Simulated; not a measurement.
Reactions of F$_{2}$H$_{2}$S$_{2}$Sn (`[F][Sn]([F])([SH])[SH]`).

Program: an electronic-structure code. Geometries: PBE0-D4/def2-TZVP. ΔE: electronic, gas phase. CCSD(T)/CBS is the MP2 limit (def2-TZVPP, def2-QZVPP) plus CCSD(T) − MP2 in def2-TZVPP, frozen cores. This one scheme is used for every species, atoms too. No spin–orbit coupling; open shells (•) take unrestricted orbitals. Spin–orbit coupling would lower the free atoms: a little for F, S; strongly for Sn. Elements past krypton have def2 core potentials. Bonds to Sn are less sure, by a few kJ/mol each and by 10 to 20 or more in all where they break to atoms, as the def2 sets lack core-valence functions. One conformer a species, not always the lowest.

```tsv
reaction	CCSD(T)/CBS(def2) (kJ/mol)
`[F][Sn]([F])([SH])[SH]` + H₂S → `[F][Sn]([SH])([SH])[SH]` + H–F	?
`[F][Sn]([F])([SH])[SH]` + CH₄ → `[CH3][Sn]([F])([F])[SH]` + H₂S	62
`[F][Sn]([F])([SH])[SH]` → 2 F• + 2 H• + 2 S• + Sn•	2162
`[F][Sn]([F])([SH])[SH]` + H–F → `[F][Sn]([F])([F])[SH]` + H₂S	23
`[F][Sn]([F])([SH])[SH]` → `[F][Sn][F]` + `SS`	?
`[F][Sn]([F])([SH])[SH]` → F₂ + `[SH][Sn][SH]`	631
```

(1) Fill in the missing values. (Best estimate.)

Largest T1 diagnostic: 0.017, for `[F][Sn][F]`.

## Answers

(1) The calculation gave: `[F][Sn]([F])([SH])[SH]` + H₂S → `[F][Sn]([SH])([SH])[SH]` + H–F: -14.9 kJ/mol; `[F][Sn]([F])([SH])[SH]` → `[F][Sn][F]` + `SS`: +116.2 kJ/mol.

Wall-clock times of runs on species here (2 to 9 atoms): PBE0-D4/def2-TZVPP single point (11 runs), 0.15 to 4.9 s each on 2 to 4 threads; MP2/def2-QZVPP single point (4 runs), 8.5 to 24 s each on 4 threads. They ran on various AMD EPYC and Arm Neoverse processors (where recorded). Some hosts were shared, and the program was a development build.
